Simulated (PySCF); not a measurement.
Computed properties of Al(H)3(OMe2) (C₂H₉AlO), SMILES COC.[AlH3] (of its parts, which are bonded in the computed structure), neutral, multiplicity 1

Al(H)3(OMe2) (C2H9AlO), SMILES COC.[AlH3] (of its parts, which are bonded in the computed structure), neutral, multiplicity 1. Geometry: B3LYP-D3(BJ)/def2-SVP. The structure was generated by enumeration; whether it is a known compound was not checked. The values are those of a single conformer. All values are computed for the isolated molecule unless a solvent is named; none is compared with measurement here.

**Structure.** The optimised structure has Cs symmetry. All 33 harmonic modes at B3LYP-D3(BJ)/def2-SVP (PySCF) are real, so it is a minimum.

**Vibrations.** The strongest infrared lines (harmonic, unscaled, degenerate partners summed) lie at 776 cm⁻¹ (615 km/mol, H 90 %), 1870 cm⁻¹ (314 km/mol, H 95 %), 1851 cm⁻¹ (296 km/mol, H 96 %). The softest mode is at 81 cm⁻¹ and the zero-point energy is 64.2 kcal/mol.

**Electronic structure.** B3LYP/def2-TZVP (PySCF) places the frontier levels at -7.18 and -0.08 eV, a gap of 7.10 eV, and gives a dipole moment of 5.13 D and a mean polarisability of 60.9 bohr³. PBE/def2-TZVP (PySCF) at the same geometry gives -6.11 and -0.72 eV, so its gap is 1.71 eV narrower. An orbital gap is neither the optical nor the fundamental gap.

**Excitations.** TDA-CAM-B3LYP/def2-SVPD (PySCF) has S1 at 6.55 eV (189 nm, f = 0.013, weak); the most intense of the 10 singlets computed lies at 7.27 eV (f = 0.09). T1 (TDA) is at 6.08 eV, 0.47 eV under S1. TDA-PBE/def2-SVPD (PySCF) puts S1 at 5.44 eV. No vertical singlet excitation falls in the visible range (under 3.1 eV).

**NMR.** GIAO shifts at HF/pcSseg-1 (PySCF) (non-relativistic, atoms alike by connectivity averaged): ¹³C at 59.4 ppm against TMS; ¹H from 3.9 to 4.0 ppm against TMS.
